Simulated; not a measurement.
Reaction (formal exchange of groups at a Ga–Cl bond): `[F][Ga]([Cl])[Cl]` + `FCC(F)Br` → `[F][Ga]([Cl])[Br]` + `FCC(F)Cl`

Isolated molecules relaxed with PBE0-D4/def2-TZVP; ΔE leaves out vibrations. CCSD(T)/CBS adds triple-zeta CCSD(T) − MP2 to the extrapolated MP2 energy (def2 sets, frozen cores). Functionals use def2-TZVPP. For Br, Ga outer-core shells are correlated without core-valence functions, which leaves a few kJ/mol of doubt a bond. Scalar relativity is left out up to krypton. Each species was taken in one conformer, which may not be the lowest.

```csv
level,ΔE (eV)
PBE0,-0.18
CCSD/def2-TZVPP,-0.14
HF/def2-QZVPP,-0.18
MP2/def2-QZVPP,-0.14
```

**Question.** What does CCSD(T)/CBS give? (An estimate is asked.)

**Answer.** The calculation gave: -0.15 eV. The listed levels differ from it by -0.03, 0.01, -0.03, 0.01 eV.

Largest T1 diagnostic among the species: 0.012.

In def2-TZVPP, CCSD(T) changes the Hartree–Fock value by +0.05 eV (the triples alone add +0.00 eV) and MP2 changes it by +0.05 eV.

CCSD(T)/CBS has its own doubt, a few kJ/mol and more with outer-core shells, so smaller differences from it don't rank the levels.

Wall-clock times of runs on species here: CCSD(T)/def2-TZVPP single point (4 runs), 1.5 s to 2.5 min each. They ran on 2 to 4 threads of AMD EPYC 7B13 or AMD EPYC 7R13 (where recorded), plus one NVIDIA H100 GPU for one of the runs. Some shared hosts and GPUs; development build.
